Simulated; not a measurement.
Values are calculated unless marked as measured or tabulated.
Polarisability of the oxygen ion O6+, [He], at imaginary frequency. Level of theory: scalar-relativistic Kohn-Sham, LB94 model potential, spin-polarised, spherical densities, finite nucleus; Fermi nuclear charge, rms radius 2.6991 fm (a radial shooting solver on a logarithmic mesh with Libxc functionals). Response by self-consistent Sternheimer equations with the Hartree and adiabatic LDA kernel, the relativistic mass of each level held fixed and spin-orbit coupling left out.

w (hartree),alpha1(iw) (bohr^3),alpha2(iw) (bohr^5)
0.00266,0.002699,0.0001689
0.0143,0.002699,0.0001689
0.0360,0.002699,0.0001689
0.0697,0.002699,0.0001689
0.118,0.002699,0.0001689
0.186,0.002699,0.0001689
0.280,0.002699,0.0001689
0.413,0.002698,0.0001689
0.605,0.002697,0.0001688
0.892,0.002695,0.0001688
1.35,0.002690,0.0001686
2.12,0.002677,0.0001681
3.59,0.002637,0.0001666
6.94,0.002481,0.0001605
17.5,0.001752,0.0001276

Static values: alpha1 = 0.002699 bohr^3 (0.0004000 angstrom^3; uncoupled 0.002775), alpha2 = 0.0001689 bohr^5, alpha3 = 0.00002694 bohr^7. C6 = 0.0001314, C8 = 0.00004618, triple-dipole C9 = 2.689e-07 atomic units. One-pole (London) frequency 4 C6 / (3 alpha1^2) = 24.057 hartree, against 26.641 for minus the highest occupied eigenvalue.

Time and hardware: the calculation behind this took 0.07 s of wall time on one thread (processor not recorded).
